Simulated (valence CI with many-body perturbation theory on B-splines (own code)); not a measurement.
**E1 transitions of Rf LXXXIX**

Calculated by configuration interaction combined with many-body perturbation theory (CI+MBPT): six valence electrons over a frozen Dirac-Fock core [Ne], radial functions for each j: 9 s, 9 p, 8 d, 6 f, 3 g, 1 h, with the one-electron correlation potential Σ1, the two-electron term Σ2, the three-electron term Σ3, Breit, model QED; selected CI, second order for the rest, scaled by the run's own slope (own B-spline code, finite nucleus).

No measured spectrum was set against this ion. As an estimate, large intervals hold to a few tenths of a per cent, small ones and those within an open d or f shell to about a per cent. Among the levels kept, up to 1400 cm⁻¹ of a level comes from second order outside the variational space, and about a tenth of that is noise between levels of different J, which matters for small intervals.

Lines 101 to 150 of 185 in falling wavelength, among levels below 22079 × 10³ cm⁻¹, chosen from the strongest by gf and those to the six lowest levels. Wavelengths and rates use the calculated energies. Electric multipoles are in the length gauge with retardation, E1 and E2 with the static RPA response of the core. Weak lines are less certain than strong ones. Lines between different terms over intervals too small for the method are left out, as are lines whose strength nearly cancels. The highest levels of a list are the least certain.

Levels are named by their leading jj configuration (3d3/2^4 stands for four electrons in 3d with j = 3/2), which in mixed levels can hold well under half, so a name can repeat and another be missing. Letters in brackets count levels of one name in rising energy.

```csv
λ vac (nm),Upper,Lower,A (s⁻¹),S (a.u.)
1.622,(3s^2 3p1/2 3p3/2^2 3d5/2) J=0,(3s^2 3p1/2 3p3/2^3) J=1,8.61e+11,1.82e-03
1.612,(3s^2 3p1/2^2 3d3/2 3d5/2) J=3,(3s^2 3p1/2^2 3p3/2 3d3/2) J=3,3.50e+11,5.07e-03
1.607,(3s^2 3p1/2^2 3p3/2 3d5/2) J=2,(3s^2 3p1/2^2 3p3/2^2) J=2,1.30e+12,1.33e-02
1.602,(3s^2 3p1/2 3p3/2^2 3d5/2) J=2,(3s^2 3p1/2 3p3/2^3) J=2,2.70e+10,2.74e-04
1.590,(3s^2 3p1/2^2 3d5/2^2) J=2,(3s^2 3p1/2^2 3p3/2 3d5/2) J=3,5.42e+11,5.38e-03
1.584,(3s^2 3p1/2^2 3d3/2 3d5/2) J=3,(3s^2 3p1/2^2 3p3/2 3d3/2) J=2,1.61e+12,2.21e-02
1.580,(3s^2 3p1/2^2 3d3/2 3d5/2) J=2,(3s^2 3p1/2^2 3p3/2 3d3/2) J=1,1.27e+12,1.23e-02
1.579,(3s^2 3p1/2^2 3p3/2 3d5/2) J=1,(3s^2 3p1/2^2 3p3/2^2) J=0,2.02e+12,1.18e-02
1.578,(3s^2 3p1/2^2 3d3/2 3d5/2) J=2,(3s^2 3p1/2^2 3p3/2 3d3/2) J=3,6.49e+10,6.30e-04
1.576,(3s^2 3p1/2 3p3/2^2 3d5/2) J=2,(3s^2 3p1/2 3p3/2^3) J=1,9.12e+10,8.81e-04
1.568,(3s^2 3p1/2^2 3d3/2 3d5/2) J=4,(3s^2 3p1/2^2 3p3/2 3d3/2) J=3,2.13e+12,3.64e-02
1.561,(3s^2 3p1/2^2 3d3/2 3d5/2) J=1,(3s^2 3p1/2^2 3p3/2 3d3/2) J=0,1.08e+12,6.07e-03
1.560,(3s^2 3p1/2^2 3d3/2 3d5/2) J=1,(3s^2 3p1/2^2 3p3/2 3d3/2) J=1,9.90e+11,5.57e-03
1.555,(3s^2 3p1/2^2 3p3/2 3d5/2) J=3,(3s^2 3p1/2^2 3p3/2^2) J=2,3.51e+12,4.56e-02
1.551,(3s^2 3p1/2^2 3d3/2 3d5/2) J=2,(3s^2 3p1/2^2 3p3/2 3d3/2) J=2,7.77e+11,7.16e-03
1.548,(3s^2 3p1/2^2 3d5/2^2) J=0,(3s^2 3p1/2^2 3p3/2 3d5/2) J=1,4.71e+12,8.62e-03
1.541,(3s^2 3p1/2^2 3d5/2^2) J=4,(3s^2 3p1/2^2 3p3/2 3d5/2) J=4,1.07e+12,1.75e-02
1.539,(3s^2 3p1/2^2 3d5/2^2) J=2,(3s^2 3p1/2^2 3p3/2 3d5/2) J=2,2.72e+12,2.44e-02
1.532,(3s^2 3p1/2^2 3d3/2 3d5/2) J=1,(3s^2 3p1/2^2 3p3/2 3d3/2) J=2,1.31e+11,6.96e-04
1.519,(3s^2 3p1/2^2 3p3/2 3d5/2) J=1,(3s^2 3p1/2^2 3p3/2^2) J=2,2.48e+11,1.29e-03
1.051,(3s^2 3p1/2^2 3d5/2^2) J=4,(3s^2 3p1/2^2 3p3/2 3d3/2) J=3,5.04e+09,2.60e-05
1.037,(3s^2 3p1/2^2 3d5/2^2) J=2,(3s^2 3p1/2^2 3p3/2 3d3/2) J=1,5.79e+09,1.59e-05
1.037,(3s^2 3p1/2^2 3d5/2^2) J=2,(3s^2 3p1/2^2 3p3/2 3d3/2) J=3,1.40e+09,3.84e-06
1.025,(3s^2 3p1/2^2 3d5/2^2) J=2,(3s^2 3p1/2^2 3p3/2 3d3/2) J=2,2.21e+09,5.86e-06
1.004,(3s^2 3p1/2^2 3d5/2^2) J=0,(3s^2 3p1/2^2 3p3/2 3d3/2) J=1,3.38e+08,1.69e-07
0.7912,(3s^2 3p1/2 3p3/2^3) J=1,(3s^2 3p1/2^2 3p3/2 3d3/2) J=0,3.74e+09,2.74e-06
0.7909,(3s^2 3p1/2 3p3/2^3) J=1,(3s^2 3p1/2^2 3p3/2 3d3/2) J=1,6.97e+09,5.11e-06
0.7846,(3s^2 3p1/2 3p3/2^3) J=2,(3s^2 3p1/2^2 3p3/2 3d3/2) J=1,2.48e+10,2.95e-05
0.7842,(3s^2 3p1/2 3p3/2^3) J=2,(3s^2 3p1/2^2 3p3/2 3d3/2) J=3,7.55e+07,8.99e-08
0.7837,(3s^2 3p1/2 3p3/2^3) J=1,(3s^2 3p1/2^2 3p3/2 3d3/2) J=2,6.10e+06,4.35e-09
0.7775,(3s^2 3p1/2 3p3/2^3) J=2,(3s^2 3p1/2^2 3p3/2 3d3/2) J=2,2.09e+10,2.42e-05
0.6737,(3s 3p1/2^2 3p3/2^2 3d3/2) J=4,(3s^2 3p1/2^2 3p3/2 3d5/2) J=3,1.90e+11,2.58e-04
0.6663,(3s 3p1/2^2 3p3/2^2 3d3/2) J=3,(3s^2 3p1/2^2 3p3/2 3d5/2) J=2,7.58e+10,7.75e-05
0.6625,(3s 3p1/2^2 3p3/2^2 3d3/2) J=2 [b],(3s^2 3p1/2^2 3p3/2 3d5/2) J=1,1.08e+11,7.74e-05
0.5547,(3s 3p1/2^2 3p3/2^2 3d3/2) J=2 [a],(3s^2 3p1/2^2 3p3/2 3d3/2) J=1,4.62e+12,1.95e-03
0.5545,(3s 3p1/2^2 3p3/2^2 3d3/2) J=2 [a],(3s^2 3p1/2^2 3p3/2 3d3/2) J=3,2.79e+10,1.17e-05
0.5535,(3s 3p1/2^2 3p3/2^2 3d3/2) J=1 [a],(3s^2 3p1/2^2 3p3/2 3d3/2) J=0,5.41e+12,1.36e-03
0.5534,(3s 3p1/2^2 3p3/2^2 3d3/2) J=1 [a],(3s^2 3p1/2^2 3p3/2 3d3/2) J=1,3.82e+12,9.58e-04
0.5512,(3s 3p1/2^2 3p3/2^2 3d3/2) J=2 [a],(3s^2 3p1/2^2 3p3/2 3d3/2) J=2,2.18e+12,9.00e-04
0.5508,(3s 3p1/2^2 3p3/2^2 3d3/2) J=3,(3s^2 3p1/2^2 3p3/2 3d3/2) J=3,5.65e+11,3.26e-04
0.5498,(3s 3p1/2^2 3p3/2^2 3d3/2) J=1 [a],(3s^2 3p1/2^2 3p3/2 3d3/2) J=2,1.72e+11,4.23e-05
0.5494,(3s 3p1/2^2 3p3/2^2 3d3/2) J=4,(3s^2 3p1/2^2 3p3/2 3d3/2) J=3,1.06e+13,7.81e-03
0.5494,(3s^2 3p1/2 3p3/2^2 3d3/2) J=1 [a],(3s^2 3p1/2^2 3p3/2^2) J=0,2.05e+12,5.03e-04
0.5475,(3s 3p1/2^2 3p3/2^2 3d3/2) J=3,(3s^2 3p1/2^2 3p3/2 3d3/2) J=2,1.00e+13,5.69e-03
0.5458,(3s 3p1/2^2 3p3/2^3) J=2,(3s^2 3p1/2^2 3p3/2^2) J=2,1.66e+13,6.65e-03
0.5450,(3s 3p1/2^2 3p3/2^2 3d3/2) J=1 [b],(3s^2 3p1/2^2 3p3/2 3d3/2) J=0,3.24e+11,7.77e-05
0.5449,(3s 3p1/2^2 3p3/2^2 3d3/2) J=1 [b],(3s^2 3p1/2^2 3p3/2 3d3/2) J=1,6.33e+11,1.52e-04
0.5439,(3s^2 3p1/2 3p3/2 3d3/2^2) J=2,(3s^2 3p1/2^2 3p3/2 3d3/2) J=1,1.35e+12,5.35e-04
0.5437,(3s^2 3p1/2 3p3/2 3d3/2^2) J=2,(3s^2 3p1/2^2 3p3/2 3d3/2) J=3,3.23e+11,1.28e-04
0.5433,(3s^2 3p1/2 3p3/2^2 3d3/2) J=1 [b],(3s^2 3p1/2^2 3p3/2^2) J=0,5.31e+12,1.26e-03
```

The calculation behind this took 7.5 min of wall time on one thread of Intel Xeon at 2.3 GHz. The host was shared with other jobs, which can slow a run.
